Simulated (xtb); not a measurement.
xtb input:

```bash
xtb mol.xyz --gfnff --opt tight --chrg 1 --uhf 0
```
mol.xyz:
```
2

La    -0.00000000    -0.00000000    -0.23123364
O      0.00000000     0.00000000     1.64753969
```

**Question.** Which total energy does the run end on?

**Answer.** 1.13460 Eh (GFN-FF).
